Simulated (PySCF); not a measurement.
Bonds: Hf1-C2, Hf1-C4, Hf1-C5, Hf1-C6, Hf1-C7, C2-C3, C2-C4, C2-C7, C4-C5, C5-C6, C6-C7. Hf1 carries H15, H16, H17; C3 carries H8, H9, H10; C4 carries H11; C5 carries H12; C6 carries H13; C7 carries H14.

Geometry: PBE0-D3(BJ)/def2-SVP; GIAO absolute shieldings from PySCF 2.14.0 with density-fitted response routines, gas phase, scalar relativity only through the core potential, averaged over equivalent atoms.

At KT2/pcSseg-1 (def2-TZVP on Hf) (192 basis functions, 110 s wall time on 1 thread of an Intel Xeon, shared host):
```tsv
atoms	σ (ppm)
C2	52.7
C5/C6	72.8
C4/C7	81.9
C3	167.5
H11/H14	24.55
H12/H13	24.75
H15/H16/H17	25.71
H8/H9/H10	29.03
```

Predict the values at PBE0/pcSseg-1 (def2-TZVP on Hf) on the same geometry.

## Answers


```json
{"atoms": "C2", "σ at PBE0/pcSseg-1 (def2-TZVP on Hf)": "46.0", "change": "-6.7"}
{"atoms": "C5/C6", "σ at PBE0/pcSseg-1 (def2-TZVP on Hf)": "65.6", "change": "-7.2"}
{"atoms": "C4/C7", "σ at PBE0/pcSseg-1 (def2-TZVP on Hf)": "73.6", "change": "-8.3"}
{"atoms": "C3", "σ at PBE0/pcSseg-1 (def2-TZVP on Hf)": "169.0", "change": "+1.5"}
{"atoms": "H11/H14", "σ at PBE0/pcSseg-1 (def2-TZVP on Hf)": "24.46", "change": "-0.09"}
{"atoms": "H12/H13", "σ at PBE0/pcSseg-1 (def2-TZVP on Hf)": "24.71", "change": "-0.04"}
{"atoms": "H15/H16/H17", "σ at PBE0/pcSseg-1 (def2-TZVP on Hf)": "26.07", "change": "+0.36"}
{"atoms": "H8/H9/H10", "σ at PBE0/pcSseg-1 (def2-TZVP on Hf)": "29.11", "change": "+0.08"}
```

The largest change is at C4/C7 (carbon bonded to 2 C, Hf, H). Cost: 192 basis functions, 100 s wall time on 1 thread of an Intel Xeon, shared host. The order of the carbon signals is the same at both levels.

Hf is described by an effective core potential, so it has no shielding of its own here; spin–orbit effects on the atoms bonded to it, which can be large, are absent, and the values of these neighbours are rough.
